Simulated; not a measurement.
The promethium ion Pm+, configuration [Kr] 4d10 4f5 5s1 5p6 6s1 5f1 (not the ground configuration). Calculated with a radial shooting solver on a logarithmic mesh with Libxc functionals: Dirac Kohn-Sham, PBE, spin-unpolarised, spherical densities, point nucleus; open shells fill j = l - 1/2 first.

Spin-orbit splittings of the eigenvalues, e(l+1/2) - e(l-1/2), with zeta = 2 splitting/(2l+1) and mean radii in bohr:

| shell | occ. | splitting (eV) | zeta (eV) | <r> j=l-1/2 | <r> j=l+1/2 |
|---|---|---|---|---|---|
| 2p | 6 | 560.3 | 373.5 | 0.08244 | 0.08896 |
| 3p | 6 | 112.7 | 75.12 | 0.2498 | 0.2624 |
| 3d | 10 | 24.42 | 9.768 | 0.2339 | 0.2378 |
| 4p | 6 | 24.54 | 16.36 | 0.6084 | 0.6370 |
| 4d | 10 | 4.359 | 1.744 | 0.6828 | 0.6930 |
| 4f | 5 | 0.4907 | 0.1402 | 0.9844 | 0.9968 |
| 5p | 6 | 3.503 | 2.336 | 1.585 | 1.667 |
| 5d | 0 | 0.3252 | 0.1301 | 2.382 | 2.424 |
| 5f | 1 | 0.003702 | 0.001058 | 7.853 | 7.870 |
| 6p | 0 | 0.4580 | 0.3053 | 4.262 | 4.459 |

Timing: the run behind this needed 0.27 s of wall time on one thread (processor not recorded).
